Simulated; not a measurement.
A set of 12 reactions (silylene loss), with CCSD(T)/CBS values in kJ/mol:

| reaction | ΔE |
| --- | --- |
| `[SiH3][SiH2]CS` → `[SiH3]CS` + `[SiH2]` | 236.7 |
| `N=CC[SiH2][SiH3]` → `N=CC[SiH3]` + `[SiH2]` | 237.7 |
| `C/C=N\[SiH3]` → `CC=N` + `[SiH2]` | 264.9 |
| `[SiH3]N[SiH2]S` → `N[SiH2]S` + `[SiH2]` | 294.4 |
| `OC(=S)N[SiH3]` → `NC(O)=S` + `[SiH2]` | 292.0 |
| `[BH2][GeH2][SiH2][SiH3]` → `[BH2][GeH2][SiH3]` + `[SiH2]` | 244.8 |
| `[OH][Ge]([OH])([SiH3])[Cl]` → `[OH][GeH]([OH])[Cl]` + `[SiH2]` | 257.2 |
| `FB(F)[Si](Cl)(Cl)Cl` → `FB(F)Cl` + `Cl[Si]Cl` | 141.5 |
| `CN([SiH3])[SiH3]` → `CN[SiH3]` + `[SiH2]` | 290.8 |
| `[SiH3][SnH]([Cl])[Cl]` → `[Cl][SnH2][Cl]` + `[SiH2]` | 274.8 |
| `CCS[SiH3]` → `CCS` + `[SiH2]` | 291.0 |
| `[SiH3]BO[SiH3]` → `BO[SiH3]` + `[SiH2]` | 213.0 |

Computed with an electronic-structure code on PBE0-D4/def2-TZVP structures; ΔE is electronic, products minus reactants. CCSD(T)/CBS is the MP2 limit (def2-TZVPP, def2-QZVPP) plus CCSD(T) − MP2 in def2-TZVPP, frozen cores. This one scheme is used for every species. Functionals use def2-TZVPP. B3LYP here is the variant with VWN-RPA as its local correlation; programs differ in this. Elements past krypton have def2 core potentials. For Ge, Sn outer-core shells are correlated without core-valence functions, which leaves a few kJ/mol of doubt a bond. Scalar relativity is left out up to krypton. One conformer a species, not always the lowest.

Give the mean, mean absolute and largest difference (level minus CCSD(T)/CBS, kJ/mol) for: PBE-D4, r2SCAN-D4, B3LYP-D4, ωB97X-V, B2PLYP, PBE, r2SCAN, HF/def2-TZVPP, SCS-MP2/def2-TZVPP, CCSD/def2-TZVPP, CCSD(T)/def2-TZVPP, MP2/def2-QZVPP, SCS-MP2/def2-QZVPP, MP2/CBS(def2). (Estimate.)

Computed: 
```csv
level,mean,mean absolute,largest
PBE-D4,5.6,9.1,15.7
r2SCAN-D4,19.7,19.7,24.4
B3LYP-D4,-4.1,4.3,-10.4
ωB97X-V,9.1,9.1,11.8
B2PLYP,-7.2,7.2,-16.0
PBE,-3.7,8.8,-19.1
r2SCAN,17.2,17.2,22.1
HF/def2-TZVPP,-23.1,23.1,-30.5
SCS-MP2/def2-TZVPP,-1.2,4.3,-5.8
CCSD/def2-TZVPP,-12.4,12.4,-16.7
CCSD(T)/def2-TZVPP,-7.5,7.5,-11.8
MP2/def2-QZVPP,15.7,15.7,20.8
SCS-MP2/def2-QZVPP,3.4,4.2,9.3
MP2/CBS(def2),18.7,18.7,24.1
```

The largest T1 diagnostic in the set is 0.016, for `NC(O)=S` (customary mark 0.02).

CCSD(T)/CBS is a level of theory with its own doubt, and the functionals carry their triple-zeta basis error, so these figures describe this set and don't rank the functionals.

Wall-clock times of runs on species here (3 to 14 atoms): PBE-D4/def2-TZVPP single point (26 runs), 0.3 to 6 s each on 2 to 4 threads; B3LYP-D4/def2-TZVPP single point (26 runs), 0.3 to 12 s each on 2 to 4 threads; wB97X-V/def2-TZVPP single point (26 runs), 0.7 to 17 s each on 2 to 4 threads; CCSD(T)/def2-QZVPP single point (4 runs), 2.1 to 26 s each on 2 threads, plus one NVIDIA H100 GPU for 2 of the runs; PBE0-D4/def2-TZVP relaxation (26 runs), 1.3 s to 2.5 min each on 2 to 4 threads; PBE0-D4/def2-TZVP vibrational analysis (21 runs), 0.9 s to 6.6 min each on 2 to 4 threads. They ran on various AMD EPYC, Arm Neoverse and Intel Xeon processors (where recorded). Some hosts and some GPUs were shared, and the program was a development build.
